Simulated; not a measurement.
Born–Oppenheimer molecular dynamics of C3H7BS (12 atoms, charge 0, multiplicity 1). It starts from a relaxed structure.

Computed with RKS CAM-B3LYP-D4/STO-3G.

```
ensemble                      : NVE (velocity Verlet)
time step                     : 0.5 fs
steps asked                   : 600
starting velocities drawn for : 300 K
seed                          : 643911
```

Frames 1 fs apart, positions in Å, forces in eV/Å.

Velocities at 255.0 fs (Å/ps):

```
C -0.24 3.78 -3.33
B -2.32 1.25 -0.44
C 4.72 -0.10 1.07
C -1.89 0.56 -2.08
S 0.74 -1.83 2.50
H 4.11 -4.97 -16.93
H -4.03 11.72 -8.69
H -4.67 -14.62 4.86
H -21.10 -1.95 1.58
H 15.08 16.53 6.43
H -5.03 -4.67 -8.04
H -13.89 -7.96 -2.23
```

```xyz
12
Properties=species:S:1:pos:R:3:forces:R:3 time_fs=255.0 energy_less_start_eV=0.219 T=132
C -1.386 -0.321 0.459 -0.33 0.89 -0.30
B 0.011 0.049 -0.138 -0.70 -1.67 0.45
C 1.246 -0.486 0.618 2.31 1.07 1.63
C 0.150 0.733 -1.490 0.30 0.63 -0.18
S -0.854 1.874 -2.019 -0.62 0.47 -0.28
H -1.544 0.313 1.340 -0.16 -0.06 0.20
H -1.454 -1.360 0.786 0.05 -0.14 0.00
H -2.173 -0.088 -0.261 -0.36 -0.16 0.13
H 1.102 -0.723 1.702 -0.17 0.12 -0.95
H 2.095 0.245 0.574 -0.65 -0.38 0.10
H 1.688 -1.366 0.154 -0.28 -0.53 -0.37
H 1.071 0.550 -2.038 0.60 -0.24 -0.44
12
Properties=species:S:1:pos:R:3:forces:R:3 time_fs=256.0 energy_less_start_eV=0.216 T=135
C -1.386 -0.317 0.455 -0.23 0.61 -0.67
B 0.009 0.050 -0.138 -0.40 -1.61 0.35
C 1.251 -0.485 0.620 2.24 1.25 1.37
C 0.148 0.734 -1.492 0.26 0.43 0.04
S -0.853 1.873 -2.017 -0.76 0.66 -0.37
H -1.540 0.308 1.325 -0.28 0.31 0.70
H -1.458 -1.349 0.778 0.11 -0.45 0.16
H -2.180 -0.104 -0.256 -0.43 0.01 -0.05
H 1.080 -0.724 1.698 0.01 0.10 -0.92
H 2.106 0.259 0.581 -0.98 -0.76 0.13
H 1.682 -1.373 0.144 -0.29 -0.29 -0.20
H 1.060 0.541 -2.043 0.77 -0.27 -0.54
12
Properties=species:S:1:pos:R:3:forces:R:3 time_fs=257.0 energy_less_start_eV=0.192 T=153
C -1.387 -0.312 0.451 -0.29 0.29 -0.81
B 0.006 0.049 -0.138 -0.06 -1.49 0.21
C 1.259 -0.484 0.623 1.84 1.11 0.77
C 0.147 0.735 -1.494 0.51 0.16 0.07
S -0.853 1.871 -2.015 -0.89 0.85 -0.46
H -1.540 0.306 1.316 -0.34 0.51 0.97
H -1.461 -1.343 0.771 0.16 -0.56 0.26
H -2.190 -0.119 -0.251 -0.42 0.15 -0.16
H 1.058 -0.725 1.687 0.14 0.02 -0.58
H 2.109 0.266 0.589 -0.95 -0.86 0.14
H 1.673 -1.383 0.133 -0.31 0.05 0.02
H 1.057 0.529 -2.052 0.61 -0.22 -0.44
12
Properties=species:S:1:pos:R:3:forces:R:3 time_fs=258.0 energy_less_start_eV=0.152 T=183
C -1.388 -0.307 0.447 -0.55 0.02 -0.58
B 0.003 0.047 -0.138 0.31 -1.31 0.06
C 1.268 -0.482 0.626 1.11 0.70 0.00
C 0.146 0.737 -1.496 0.96 -0.18 -0.04
S -0.853 1.870 -2.012 -0.99 1.02 -0.53
H -1.542 0.309 1.316 -0.32 0.44 0.85
H -1.462 -1.341 0.766 0.22 -0.44 0.28
H -2.205 -0.133 -0.248 -0.29 0.25 -0.16
H 1.038 -0.725 1.670 0.21 -0.11 -0.05
H 2.102 0.265 0.598 -0.58 -0.65 0.13
H 1.661 -1.392 0.122 -0.30 0.36 0.23
H 1.059 0.516 -2.066 0.23 -0.11 -0.19
12
Properties=species:S:1:pos:R:3:forces:R:3 time_fs=259.0 energy_less_start_eV=0.136 T=195
C -1.389 -0.303 0.442 -0.94 -0.18 -0.04
B 0.000 0.043 -0.138 0.66 -1.08 -0.09
C 1.277 -0.479 0.629 0.06 0.12 -0.69
C 0.145 0.738 -1.498 1.41 -0.51 -0.19
S -0.853 1.869 -2.010 -1.05 1.14 -0.59
H -1.548 0.316 1.325 -0.23 0.14 0.40
H -1.461 -1.344 0.764 0.25 -0.13 0.23
H -2.222 -0.144 -0.246 -0.06 0.31 -0.08
H 1.020 -0.726 1.652 0.24 -0.23 0.49
H 2.090 0.258 0.609 0.09 -0.16 0.10
H 1.646 -1.398 0.113 -0.22 0.55 0.36
H 1.063 0.501 -2.081 -0.21 0.03 0.10
12
Properties=species:S:1:pos:R:3:forces:R:3 time_fs=260.0 energy_less_start_eV=0.166 T=173
C -1.391 -0.298 0.436 -1.34 -0.33 0.59
B -0.002 0.039 -0.138 0.96 -0.81 -0.23
C 1.287 -0.476 0.632 -1.14 -0.46 -1.03
C 0.146 0.738 -1.500 1.68 -0.78 -0.30
S -0.853 1.868 -2.008 -1.06 1.20 -0.61
H -1.556 0.324 1.337 -0.10 -0.21 -0.16
H -1.458 -1.348 0.764 0.26 0.21 0.14
H -2.240 -0.152 -0.245 0.19 0.34 0.02
H 1.003 -0.730 1.639 0.28 -0.29 0.82
H 2.079 0.250 0.621 0.83 0.43 0.07
H 1.629 -1.398 0.107 -0.05 0.55 0.38
H 1.065 0.486 -2.096 -0.51 0.16 0.32
12
Properties=species:S:1:pos:R:3:forces:R:3 time_fs=261.0 energy_less_start_eV=0.209 T=140
C -1.394 -0.293 0.432 -1.59 -0.44 1.12
B -0.004 0.034 -0.138 1.17 -0.51 -0.36
C 1.296 -0.474 0.634 -2.16 -0.76 -0.91
C 0.148 0.738 -1.503 1.69 -0.94 -0.31
S -0.854 1.868 -2.007 -1.01 1.20 -0.61
H -1.564 0.331 1.347 0.02 -0.48 -0.61
H -1.452 -1.351 0.766 0.23 0.46 0.06
H -2.256 -0.158 -0.244 0.40 0.34 0.09
H 0.990 -0.736 1.634 0.38 -0.26 0.80
H 2.076 0.245 0.633 1.31 0.81 0.05
H 1.611 -1.394 0.105 0.18 0.35 0.27
H 1.063 0.473 -2.107 -0.61 0.23 0.41
12
Properties=species:S:1:pos:R:3:forces:R:3 time_fs=262.0 energy_less_start_eV=0.219 T=132
C -1.398 -0.289 0.428 -1.60 -0.53 1.41
B -0.004 0.028 -0.138 1.27 -0.19 -0.46
C 1.303 -0.472 0.635 -2.64 -0.54 -0.42
C 0.151 0.738 -1.505 1.42 -0.98 -0.20
S -0.855 1.868 -2.005 -0.90 1.12 -0.56
H -1.573 0.332 1.352 0.09 -0.57 -0.81
H -1.444 -1.348 0.768 0.15 0.54 0.01
H -2.268 -0.160 -0.242 0.49 0.32 0.09
H 0.980 -0.744 1.636 0.54 -0.15 0.50
H 2.085 0.248 0.646 1.23 0.71 0.02
H 1.596 -1.386 0.105 0.44 0.02 0.08
H 1.055 0.463 -2.115 -0.48 0.24 0.34
12
Properties=species:S:1:pos:R:3:forces:R:3 time_fs=263.0 energy_less_start_eV=0.200 T=146
C -1.404 -0.286 0.425 -1.33 -0.57 1.42
B -0.003 0.022 -0.139 1.24 0.10 -0.51
C 1.308 -0.470 0.637 -2.51 0.08 0.21
C 0.156 0.736 -1.508 0.90 -0.88 0.00
S -0.857 1.868 -2.004 -0.74 0.98 -0.49
H -1.581 0.329 1.350 0.11 -0.47 -0.73
H -1.434 -1.341 0.770 0.05 0.43 0.00
H -2.276 -0.158 -0.239 0.46 0.29 0.01
H 0.976 -0.754 1.643 0.69 0.00 0.10
H 2.105 0.257 0.659 0.62 0.17 -0.03
H 1.584 -1.378 0.106 0.66 -0.33 -0.12
H 1.042 0.454 -2.120 -0.15 0.19 0.13
12
Properties=species:S:1:pos:R:3:forces:R:3 time_fs=264.0 energy_less_start_eV=0.190 T=154
C -1.411 -0.282 0.424 -0.82 -0.60 1.15
B -0.001 0.017 -0.140 1.11 0.37 -0.52
C 1.311 -0.469 0.638 -2.00 0.67 0.69
C 0.161 0.734 -1.511 0.25 -0.69 0.26
S -0.858 1.869 -2.003 -0.54 0.79 -0.39
H -1.587 0.321 1.340 0.08 -0.18 -0.38
H -1.425 -1.330 0.773 -0.07 0.16 0.02
H -2.279 -0.154 -0.236 0.32 0.25 -0.13
H 0.978 -0.764 1.651 0.78 0.13 -0.22
H 2.131 0.268 0.671 -0.16 -0.48 -0.11
H 1.579 -1.374 0.106 0.78 -0.50 -0.22
H 1.028 0.447 -2.123 0.28 0.09 -0.15
12
Properties=species:S:1:pos:R:3:forces:R:3 time_fs=265.0 energy_less_start_eV=0.201 T=146
C -1.418 -0.280 0.423 -0.18 -0.64 0.68
B 0.002 0.011 -0.141 0.89 0.58 -0.47
C 1.313 -0.466 0.639 -1.36 0.86 0.85
C 0.167 0.732 -1.514 -0.36 -0.45 0.44
S -0.860 1.870 -2.002 -0.32 0.57 -0.28
H -1.593 0.311 1.327 0.00 0.22 0.15
H -1.415 -1.317 0.775 -0.19 -0.19 0.06
H -2.279 -0.148 -0.234 0.13 0.19 -0.30
H 0.987 -0.773 1.657 0.76 0.20 -0.37
H 2.156 0.274 0.683 -0.78 -0.94 -0.19
H 1.581 -1.373 0.104 0.77 -0.40 -0.17
H 1.017 0.441 -2.128 0.64 -0.01 -0.40
12
Properties=species:S:1:pos:R:3:forces:R:3 time_fs=266.0 energy_less_start_eV=0.212 T=137
C -1.425 -0.278 0.423 0.45 -0.67 0.18
B 0.006 0.007 -0.143 0.64 0.72 -0.37
C 1.313 -0.464 0.642 -0.78 0.60 0.66
C 0.172 0.729 -1.516 -0.73 -0.25 0.44
S -0.862 1.871 -2.001 -0.09 0.34 -0.17
H -1.599 0.304 1.316 -0.07 0.60 0.65
H -1.408 -1.306 0.778 -0.31 -0.50 0.08
H -2.278 -0.140 -0.235 -0.05 0.13 -0.42
H 1.004 -0.780 1.659 0.63 0.21 -0.32
H 2.174 0.272 0.693 -1.10 -1.08 -0.26
H 1.590 -1.377 0.101 0.64 -0.06 0.01
H 1.012 0.435 -2.136 0.78 -0.04 -0.48
```

Of the whole run (300 fs, mean temperature of the second half 152 K): The conserved energy stayed within 0.19 meV per atom of its start (net change 0.11 meV per atom), so the integration is sound. The temperature averaged 0.51 of the 300 K drawn at the start: a run that starts near a minimum puts about half its kinetic energy into the potential. A run of 0.3 ps of so small a system gives no equilibrium averages. Limits of this set-up: minimal basis.

The run took 22 min on 1 thread of Intel(R) Xeon(R) 6975P-C (Granite Rapids) (shared host), peak memory 0.12 GiB.
